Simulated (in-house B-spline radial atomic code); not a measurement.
Inner levels of curium as electrons are removed. A shift is the extra binding of the orbital against the neutral atom ([Rn] 5f7 6d1 7s2). The density at the nucleus is averaged over the nuclear charge. Computed with a radial B-spline atomic code at the basis-set limit: Dirac-Hartree-Fock, average of the configuration, finite nuclei.

```json
{"ion": "Cm76+", "configuration": "[Ar] 3d2", "shift of 2p3/2 (eV)": "6310.38", "shift of 2p1/2 (eV)": "6376.51", "shift of 1s1/2 (eV)": "6521.79", "radius of 2p3/2 (bohr)": "0.052772", "radius of 2p1/2 (bohr)": "0.042277", "radius of 1s1/2 (bohr)": "0.012805", "Σ<r²> (bohr²)": "0.2237", "change of density at nucleus (bohr⁻³)": "-55773.8"}
{"ion": "Cm77+", "configuration": "[Ar] 3d1", "shift of 2p3/2 (eV)": "6550.72", "shift of 2p1/2 (eV)": "6621.91", "shift of 1s1/2 (eV)": "6774.38", "radius of 2p3/2 (bohr)": "0.052721", "radius of 2p1/2 (bohr)": "0.042249", "radius of 1s1/2 (bohr)": "0.012805", "Σ<r²> (bohr²)": "0.20521", "change of density at nucleus (bohr⁻³)": "-52050.1"}
{"ion": "Cm78+", "configuration": "[Ne] 3s2 3p6", "shift of 2p3/2 (eV)": "6793.19", "shift of 2p1/2 (eV)": "6869.56", "shift of 1s1/2 (eV)": "7029.49", "radius of 2p3/2 (bohr)": "0.052669", "radius of 2p1/2 (bohr)": "0.042221", "radius of 1s1/2 (bohr)": "0.012805", "Σ<r²> (bohr²)": "0.18712", "change of density at nucleus (bohr⁻³)": "-48273.2"}
{"ion": "Cm79+", "configuration": "[Ne] 3s2 3p5", "shift of 2p3/2 (eV)": "?", "shift of 2p1/2 (eV)": "?", "shift of 1s1/2 (eV)": "?", "radius of 2p3/2 (bohr)": "?", "radius of 2p1/2 (bohr)": "?", "radius of 1s1/2 (bohr)": "?", "Σ<r²> (bohr²)": "?", "change of density at nucleus (bohr⁻³)": "?"}
{"ion": "Cm80+", "configuration": "[Ne] 3s2 3p4", "shift of 2p3/2 (eV)": "7258.2", "shift of 2p1/2 (eV)": "7353.14", "shift of 1s1/2 (eV)": "7588.7", "radius of 2p3/2 (bohr)": "0.052607", "radius of 2p1/2 (bohr)": "0.04218", "radius of 1s1/2 (bohr)": "0.012801", "Σ<r²> (bohr²)": "0.14443", "change of density at nucleus (bohr⁻³)": "-51916.2"}
{"ion": "Cm81+", "configuration": "[Ne] 3s2 3p3", "shift of 2p3/2 (eV)": "7493.02", "shift of 2p1/2 (eV)": "7597.47", "shift of 1s1/2 (eV)": "7871.65", "radius of 2p3/2 (bohr)": "0.052552", "radius of 2p1/2 (bohr)": "0.042144", "radius of 1s1/2 (bohr)": "0.0128", "Σ<r²> (bohr²)": "0.12356", "change of density at nucleus (bohr⁻³)": "-53827.8"}
{"ion": "Cm82+", "configuration": "[Ne] 3s2 3p2", "shift of 2p3/2 (eV)": "?", "shift of 2p1/2 (eV)": "?", "shift of 1s1/2 (eV)": "?", "radius of 2p3/2 (bohr)": "?", "radius of 2p1/2 (bohr)": "?", "radius of 1s1/2 (bohr)": "?", "Σ<r²> (bohr²)": "?", "change of density at nucleus (bohr⁻³)": "?"}
{"ion": "Cm83+", "configuration": "[Ne] 3s2 3p1", "shift of 2p3/2 (eV)": "7967.28", "shift of 2p1/2 (eV)": "8091.16", "shift of 1s1/2 (eV)": "8444.23", "radius of 2p3/2 (bohr)": "0.052441", "radius of 2p1/2 (bohr)": "0.042071", "radius of 1s1/2 (bohr)": "0.012796", "Σ<r²> (bohr²)": "0.082755", "change of density at nucleus (bohr⁻³)": "-57837"}
{"ion": "Cm84+", "configuration": "[Ne] 3s2", "shift of 2p3/2 (eV)": "8206.72", "shift of 2p1/2 (eV)": "8340.54", "shift of 1s1/2 (eV)": "8733.87", "radius of 2p3/2 (bohr)": "0.052385", "radius of 2p1/2 (bohr)": "0.042033", "radius of 1s1/2 (bohr)": "0.012795", "Σ<r²> (bohr²)": "0.062807", "change of density at nucleus (bohr⁻³)": "-59937.4"}
{"ion": "Cm85+", "configuration": "[Ne] 3s1", "shift of 2p3/2 (eV)": "8447.49", "shift of 2p1/2 (eV)": "8591.68", "shift of 1s1/2 (eV)": "9021.18", "radius of 2p3/2 (bohr)": "0.052329", "radius of 2p1/2 (bohr)": "0.041995", "radius of 1s1/2 (bohr)": "0.012794", "Σ<r²> (bohr²)": "0.043679", "change of density at nucleus (bohr⁻³)": "-205683"}
{"ion": "Cm86+", "configuration": "[He] 2s2 2p6", "shift of 2p3/2 (eV)": "?", "shift of 2p1/2 (eV)": "?", "shift of 1s1/2 (eV)": "?", "radius of 2p3/2 (bohr)": "?", "radius of 2p1/2 (bohr)": "?", "radius of 1s1/2 (bohr)": "?", "Σ<r²> (bohr²)": "?", "change of density at nucleus (bohr⁻³)": "?"}
{"ion": "Cm87+", "configuration": "[He] 2s2 2p5", "shift of 2p3/2 (eV)": "9160.23", "shift of 2p1/2 (eV)": "9356.99", "shift of 1s1/2 (eV)": "9986.15", "radius of 2p3/2 (bohr)": "0.051993", "radius of 2p1/2 (bohr)": "0.041761", "radius of 1s1/2 (bohr)": "0.012786", "Σ<r²> (bohr²)": "0.021625", "change of density at nucleus (bohr⁻³)": "-363098"}
```

(1) Fill in the row of Cm79+.

(2) Fill in the row of Cm82+.

(3) Fill in the row of Cm86+.

Results:

(1) shift of 2p3/2 (eV): 7024.91; shift of 2p1/2 (eV): 7110.5; shift of 1s1/2 (eV): 7307.98; radius of 2p3/2 (bohr): 0.052661; radius of 2p1/2 (bohr): 0.042215; radius of 1s1/2 (bohr): 0.012803; Σ<r²> (bohr²): 0.16562; change of density at nucleus (bohr⁻³): -50065.

(2) shift of 2p3/2 (eV): 7729.38; shift of 2p1/2 (eV): 7843.47; shift of 1s1/2 (eV): 8156.82; radius of 2p3/2 (bohr): 0.052497; radius of 2p1/2 (bohr): 0.042108; radius of 1s1/2 (bohr): 0.012798; Σ<r²> (bohr²): 0.103; change of density at nucleus (bohr⁻³): -55800.9.

(3) shift of 2p3/2 (eV): 8689.59; shift of 2p1/2 (eV): 8844.29; shift of 1s1/2 (eV): 9310.43; radius of 2p3/2 (bohr): 0.052272; radius of 2p1/2 (bohr): 0.041957; radius of 1s1/2 (bohr): 0.012793; Σ<r²> (bohr²): 0.024789; change of density at nucleus (bohr⁻³): -353628.

Time and hardware: 13 timed runs behind this needed 0.36 to 2.5 s of wall time each (median 0.49 s), on one thread (processor not recorded).
